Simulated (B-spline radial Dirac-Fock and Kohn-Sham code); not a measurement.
## Binding energies of Fm⁶⁷⁺ at several levels of theory

System: Fm⁶⁷⁺ in the configuration [Ar] 3d10 4s2 4p3.

The density-functional columns are spherical, spin-unpolarised Dirac-Kohn-Sham results without Breit or QED terms: −ε is minus the orbital energy of the initial state and ΔSCF the difference of two total energies. The reference in the last column comes from Dirac-Fock energy differences between relaxed states, corrected for Breit and QED terms. All numbers are from an atomic code on a B-spline grid, in eV; a selection of levels is shown. The Kohn-Sham columns are given as differences from the reference. For the 1s level of heavy atoms much of the gap between ΔSCF and the reference is the Breit and QED part, -992.6 eV here; for other levels the error of the functional can be larger.

```
level  LDA −ε − DF  LDA ΔSCF − DF  Dirac-Fock
    K        +63.9        +1000.5    146340.6
   L1       -219.6           -1.8     31938.3
   L3       -189.9          +22.6     25214.0
   M1       -147.7          -58.9     11346.5
   M3       -115.5          -32.8      9503.2
   M4        -84.8          +11.3      8901.1
   M5        -89.5           +2.8      8624.7
   N1        -34.2          +11.5      5514.1
 N2,3        -30.4          +13.1      5006.2
```

Values without a named source are computed, but for edge energies of neutral atoms, which are taken from tables.
